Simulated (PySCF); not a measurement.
# Computed vibrations of Er(amd)3

Er(amd)3 (singlet in the valence; each metal's 4f electrons, 11 of them, lie in its core potential, out of spins and levels). PySCF 2.14.0, RKS B3LYP, Er lcecp-1-SVP with ECP57, N def2-SVP, C def2-SVP, H def2-SVP; non-relativistic Hamiltonian with scalar-relativistic core potentials where named; density fitting; no spin-orbit coupling. Central differences of gradients.

```xyz
19

Er    0.0000    0.0000    0.0000
N     2.1016    0.0000    1.1330
N     2.1016    0.0000   -1.1330
C     2.7871    0.0000    0.0000
H     3.8966    0.0000    0.0000
H     2.6575    0.0000    1.9807
H     2.6575    0.0000   -1.9807
N    -1.0508    1.8200    1.1330
N    -1.0508    1.8200   -1.1330
C    -1.3935    2.4137    0.0000
H    -1.9483    3.3746    0.0000
H    -1.3288    2.3015    1.9807
H    -1.3288    2.3015   -1.9807
N    -1.0508   -1.8200    1.1330
N    -1.0508   -1.8200   -1.1330
C    -1.3935   -2.4137    0.0000
H    -1.9483   -3.3746    0.0000
H    -1.3288   -2.3015    1.9807
H    -1.3288   -2.3015   -1.9807
```

Run from Python with OMP_NUM_THREADS=4. Where DIIS fails, smearing, a level shift and second-order steps follow.
It took 4.2 min on 4 threads of Intel(R) Xeon(R) Platinum 8488C (Sapphire Rapids) (shared host).

Q: What are the harmonic wavenumbers and infrared intensities?

A: Modes are labelled in D3h; negative numbers are unstable modes, those under 60 cm⁻¹ near the noise; a finer grid moves soft modes by up to 10 cm⁻¹.
```
cm⁻¹  km/mol  symmetry
 -68       –      a1''
  47     0.0       e''
  47     0.0       e''
  65     9.9        e'
  65     9.9        e'
  81     0.1      a2''
 115     0.0       a2'
 211    73.5        e'
 211    73.5        e'
 272    24.7      a2''
 287     0.0       e''
 287     0.0       e''
 289     0.0       a1'
 302   148.1        e'
 302   148.1        e'
 518     0.0      a1''
 536     0.0       e''
 536     0.0       e''
 706    12.9        e'
 706    12.9        e'
 722     0.0       a2'
 733   172.4        e'
 733   172.4        e'
 747     0.0       a1'
1040     0.0       a2'
1041     0.6        e'
1041     0.6        e'
1127     0.0       e''
1127     0.0       e''
1141   203.8      a2''
1154     6.1        e'
1154     6.1        e'
1157     0.0       a1'
1302     0.0       e''
1302     0.0       e''
1313   397.4      a2''
1430   121.6        e'
1430   121.6        e'
1434     0.0       a1'
1625     0.0       e''
1625     0.0       e''
1656   676.9      a2''
3006   164.4        e'
3006   164.4        e'
3008     0.0       a1'
3622     0.0       e''
3622     0.0       e''
3622   123.2      a2''
3624    12.1        e'
3624    12.1        e'
3624     0.0       a1'
```

Q: Is this a minimum?

A: No: 1 unstable; the lowest moves the atoms so:
```
Er   0.00  0.00  0.00
N    0.00 -0.21  0.00
N    0.00  0.21  0.00
C    0.00  0.00  0.00
H    0.00  0.00  0.00
H    0.00 -0.35  0.00
H    0.00  0.35  0.00
N    0.18  0.10  0.00
N   -0.18 -0.10  0.00
C    0.00  0.00  0.00
H    0.00  0.00  0.00
H    0.30  0.17  0.00
H   -0.30 -0.17  0.00
N   -0.18  0.10  0.00
N    0.18 -0.10  0.00
C    0.00  0.00  0.00
H    0.00  0.00  0.00
H   -0.30  0.17  0.00
H    0.30 -0.17  0.00
```

An lcecp potential fixes the number of 4f electrons, so in runs with it no electron can move into or out of that shell.
